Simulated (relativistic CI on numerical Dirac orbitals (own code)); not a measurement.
# Electric-dipole transitions in Lr68+

These numbers are calculated, not measured: Dirac-Coulomb-Breit CI, KLI orbitals optimised for each configuration, a model potential for QED, unscaled Slater integrals (own radial code, finite nucleus).

Configurations in the expansion (outside the closed core [Ar] 3d10): 4s2 4p5, 4s2 4p4 4d, 4s 4p6, 4s2 4p4 4f, 4s 4p5 4d, 4s 4p5 4f, 4s2 4p3 4d 4f, 4s 4p4 4d2, 4p6 4d, 4p6 4f, 4s 4p4 4f2, 4p5 4d2, 4p4 4d3, 4p4 4d2 4f. Double excitations out of closed p, d and f shells are left out; levels of such configurations are missing from the list, as are those of other unlisted configurations, and high levels can miss mixing partners.

| λ vac (nm) | Lower | Upper | A (s⁻¹) | E lower (10³ cm⁻¹) | E upper (10³ cm⁻¹) |
| --- | --- | --- | --- | --- | --- |
| 1.4354 | 4s2 4p5 2P°_3/2 [1] | 4s2 4p4 4d 2P_1/2 [33] | 3.22e+13 | 0.0 | 6966.9 |
| 1.4391 | 4s2 4p5 2P°_3/2 [1] | 4s2 4p4 4d 2P_3/2 [32] | 2.00e+13 | 0.0 | 6948.6 |
| 1.4422 | 4s2 4p5 2P°_3/2 [1] | 4s2 4p4 4d 2D_5/2 [31] | 1.99e+13 | 0.0 | 6934.0 |
| 1.4505 | 4s2 4p5 2P°_1/2 [13] | 4s2 4p4 4d 2D_3/2 [184] | 1.46e+13 | 4609.3 | 11503.6 |
| 1.5444 | 4s2 4p4 4d 4D_3/2 [2] | 4s 4p5 4d 2P°_1/2 [80] | 1.05e+13 | 2056.2 | 8531.4 |
| 1.5469 | 4s2 4p4 4d 2F_7/2 [7] | 4s 4p5 4d 2F°_7/2 [127] | 4.47e+12 | 2951.6 | 9416.0 |
| 1.5500 | 4s2 4p4 4d 4D_5/2 [3] | 4s 4p5 4d 2D°_3/2 [83] | 1.05e+13 | 2102.7 | 8554.2 |
| 1.5504 | 4s2 4p4 4d 4F_9/2 [8] | 4s 4p5 4d 2F°_7/2 [127] | 1.13e+13 | 2965.8 | 9416.0 |
| 1.5570 | 4s2 4p4 4d 2F_7/2 [5] | 4s 4p5 4d 2F°_5/2 [81] | 1.46e+13 | 2118.8 | 8541.3 |
| 1.5758 | 4s2 4p4 4d 2D_5/2 [12] | 4s 4p5 4d 2P°_3/2 [130] | 1.41e+13 | 3263.8 | 9609.7 |
| 1.5785 | 4s2 4p4 4d 2D_5/2 [10] | 4s 4p5 4d 2D°_5/2 [128] | 1.22e+13 | 3138.1 | 9473.2 |
| 1.5839 | 4s2 4p4 4d 2D_3/2 [6] | 4s 4p5 4d 2D°_3/2 [83] | 9.06e+12 | 2240.8 | 8554.2 |
| 1.5872 | 4s2 4p4 4d 2D_3/2 [6] | 4s 4p5 4d 2F°_5/2 [81] | 5.89e+12 | 2240.8 | 8541.3 |
| 1.5952 | 4s2 4p4 4d 2F_7/2 [7] | 4s 4p5 4d 2D°_5/2 [124] | 8.45e+12 | 2951.6 | 9220.5 |
| 1.6022 | 4s2 4p4 4d 4D_5/2 [3] | 4s 4p5 4d 4D°_5/2 [75] | 6.88e+12 | 2102.7 | 8343.9 |
| 1.6037 | 4s2 4p4 4d 2F_7/2 [5] | 4s 4p5 4d 2F°_7/2 [76] | 8.18e+12 | 2118.8 | 8354.5 |
| 1.6197 | 4s2 4p5 2P°_3/2 [1] | 4s 4p6 2S_1/2 [26] | 9.54e+12 | 0.0 | 6173.9 |
| 1.6228 | 4s2 4p4 4d 4F_9/2 [8] | 4s 4p5 4d 4F°_9/2 [120] | 7.51e+12 | 2965.8 | 9128.0 |
| 2.9428 | 4s2 4p4 4d 4D_5/2 [3] | 4s2 4p4 4f 4F°_7/2 [16] | 9.58e+11 | 2102.7 | 5500.8 |
| 2.9452 | 4s2 4p4 4d 2F_7/2 [5] | 4s2 4p4 4f 2G°_9/2 [18] | 1.33e+12 | 2118.8 | 5514.1 |
| 3.0446 | 4s2 4p5 2P°_1/2 [13] | 4s2 4p4 4d 2D_3/2 [56] | 3.62e+12 | 4609.3 | 7893.7 |
| 3.0626 | 4s2 4p4 4f 2F°_7/2 [23] | 4s2 4p3 4d 4f 2G_9/2 [118] | 1.83e+12 | 5839.8 | 9105.1 |
| 3.0639 | 4s2 4p5 2P°_3/2 [1] | 4s2 4p4 4d 2D_5/2 [12] | 3.28e+12 | 0.0 | 3263.8 |
| 3.0683 | 4s2 4p4 4f 2G°_9/2 [18] | 4s2 4p3 4d 4f 2H_11/2 [97] | 2.67e+12 | 5514.1 | 8773.2 |
| 3.0780 | 4s2 4p4 4f 2G°_9/2 [20] | 4s2 4p3 4d 4f 4G_11/2 [112] | 1.28e+12 | 5754.7 | 9003.6 |
| 3.1061 | 4s2 4p4 4f 4G°_11/2 [21] | 4s2 4p3 4d 4f 4H_13/2 [111] | 2.14e+12 | 5766.8 | 8986.3 |
| 3.1064 | 4s2 4p4 4f 4F°_7/2 [16] | 4s2 4p3 4d 4f 2G_9/2 [94] | 1.88e+12 | 5500.8 | 8720.0 |
| 3.1093 | 4s2 4p5 2P°_3/2 [1] | 4s2 4p4 4d 2P_3/2 [11] | 2.38e+12 | 0.0 | 3216.2 |
| 3.5675 | 4s2 4p4 4d 2F_7/2 [7] | 4s2 4p4 4f 2G°_9/2 [20] | 6.92e+11 | 2951.6 | 5754.7 |
| 3.5703 | 4s2 4p4 4d 4F_9/2 [8] | 4s2 4p4 4f 4G°_11/2 [21] | 8.16e+11 | 2965.8 | 5766.8 |

Terms are leading LS components. Brackets give the number of a level in order of energy, since labels repeat. The list gives strong lines, with weight on those to low levels, without lines whose two gauges differ by over a factor of 2.5, among the lowest 200 of 2463 levels, so that lines to higher ones, which can be the strongest, are missing. Levels whose partners in the same complex of configurations lie outside the list can be far off, and so can their lines. Rates are taken at the computed energies, electric ones in the length gauge.

At this charge energies of transitions that change n are usually good to better than 1 %, and those within a shell (Δn = 0) to a few per cent.

LS names give the leading component of a level, which can be under half, so a name can repeat, a term be missing and a line seem to break the LS rules.

Timing: the run behind this took 1.4 s (wall time) on one thread of Arm Neoverse V2. The host was shared with other jobs, which can slow a run.
